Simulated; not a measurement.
Consider the redistribution: `C=N[SiH2]N` + `BB[SiH2]O` → `C=N[SiH2][SiH2]O` + `BBN`.

Program: an electronic-structure code. Geometries: PBE0-D4/def2-TZVP. ΔE: electronic, gas phase. CCSD(T)/CBS is the MP2 limit (def2-TZVPP, def2-QZVPP) plus CCSD(T) − MP2 in def2-TZVPP, frozen cores. DFT in def2-TZVPP. One conformer a species, not always the lowest. Close contacts that the SMILES don't draw, and that count in the energies: H···B 1.34 Å in `BB[SiH2]O`.

**Question.** Is it downhill or uphill in electronic energy at CCSD(T)/CBS, and by how much? (Best estimate.)

**Answer.** The program gave: Downhill: ΔE = -0.49 eV.

**Question.** What do these levels give: CAM-B3LYP-D4, B2PLYP, PBE, RPA@PBE/def2-TZVPP, MP2/CBS(def2), CCSD/CBS(def2)? (An estimate is asked.)

**Answer.** Computed: CAM-B3LYP-D4 -0.74, B2PLYP -0.65, PBE -0.48, RPA@PBE/def2-TZVPP -0.64, MP2/CBS(def2) -0.33, CCSD/CBS(def2) -0.60 eV.

**Question.** What do rigid-rotor, harmonic-oscillator terms from PBE0-D4/def2-TZVP frequencies (298.15 K, 1 bar) make of the CCSD(T)/CBS value? (Estimate.)

**Answer.** The program gave: ΔZPE = +0.03 eV, ΔH = -0.47 eV, ΔS = -4 J/(mol·K), ΔG = -0.46 eV. Modes under 50 cm⁻¹ make the entropy rough.

Largest T1 diagnostic among the species: 0.013.

From PBE to PBE0 (25 % exact exchange), in def2-TZVPP and without D4, ΔE moves by −0.05 eV. Leaving LDA and LC-ωPBE aside and taking each functional with its dispersion term where it has one, the values, not all of them listed here, spread over 0.42 eV, from BHLYP-D4 to r2SCAN-D4. LDA lies +0.25 eV from PBE without D4.

Wall-clock times of runs on species here (8 to 12 atoms): PBE0-D4/def2-TZVPP single point (4 runs), 1.9 to 3.6 s each; CAM-B3LYP-D4/def2-TZVPP single point (4 runs), 2.1 to 3.8 s each; MP2/def2-QZVPP single point (4 runs), 10 to 27 s each; PBE0-D4/def2-TZVP vibrational analysis (4 runs), 49 s to 3 min each. They ran on 2 to 4 threads of various Arm Neoverse and Intel Xeon processors. The hosts were shared, so the times are rough. The program was a development build.
